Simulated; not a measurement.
Reactions of C3H10SSi, SMILES `CC(C)([SiH3])S`.

Program: an electronic-structure code. Geometries: PBE0-D4/def2-TZVP. ΔE: electronic, gas phase. CBS: MP2 limit from def2 TZ/QZ plus the TZ coupled-cluster correction, frozen cores. This one scheme is used for every species, atoms too. Functionals use def2-TZVPP. No spin–orbit coupling; open shells (•) take unrestricted orbitals. Spin–orbit coupling would lower the free atoms: a little for C, S, Si. Each species was taken in one conformer, which may not be the lowest. Close contacts that the SMILES don't draw, and that count in the energies: O···B 1.67 Å in `BC(O)CC`.

```
                                                              reaction  CCSD(T)/CBS(def2) (kJ/mol)
 `CC(C)([SiH3])S` + `CC(=N)[SiH3]` → `C/C([SiH3])=N\[SiH3]` + `CC(C)S`                         -38
`CC(C)([SiH3])S` + `C[NH][AlH][OH]` → `C[NH][AlH][O][SiH3]` + `CC(C)S`                        -126
                           `CC(C)([SiH3])S` + H₂ → `CC(C)[SiH3]` + H₂S                         -61
                                     `CC(C)([SiH3])S` → `C[SiH2]C(C)S`                           ?
                            `CC(C)([SiH3])S` → 3 C• + 10 H• + S• + Si•                        5331
                                       `CC(C)([SiH3])S` → `CCC[SiH2]S`                           ?
                           `CC(C)([SiH3])S` + H–F → `CC(C)(F)S` + SiH₄                          57
           `CC(C)([SiH3])S` + `BC(O)CC` → `BC(O)[SiH3]` + `CCC(C)(C)S`                          -2
`CC(C)([SiH3])S` + `[BH2][AlH][OH]` → `[BH2][AlH][O][SiH3]` + `CC(C)S`                           ?
                       `CC(C)([SiH3])S` + NH₃ → `CC(N)([SiH3])S` + CH₄                          19
```

Problem. Fill in the missing values. (Estimate.)

Solution. The program gave: `CC(C)([SiH3])S` → `C[SiH2]C(C)S`: -40.8 kJ/mol; `CC(C)([SiH3])S` → `CCC[SiH2]S`: -108.2 kJ/mol; `CC(C)([SiH3])S` + `[BH2][AlH][OH]` → `[BH2][AlH][O][SiH3]` + `CC(C)S`: -120.2 kJ/mol.

Largest T1 diagnostic: 0.013, for `C/C([SiH3])=N\[SiH3]`.

Wall times of runs on species here (2 to 18 atoms): PBE0-D4/def2-TZVPP single point (22 runs), 0.05 to 4.2 s each on 2 to 4 threads, plus one NVIDIA H100 GPU for 4 of the runs; PBE0-D4/def2-TZVP vibrational analysis (13 runs), 0.15 s to 3.3 min each on 2 to 4 threads. They ran on various AMD EPYC, Arm Neoverse and Intel Xeon processors (where recorded). Some hosts and some GPUs were shared, and the program was a development build.
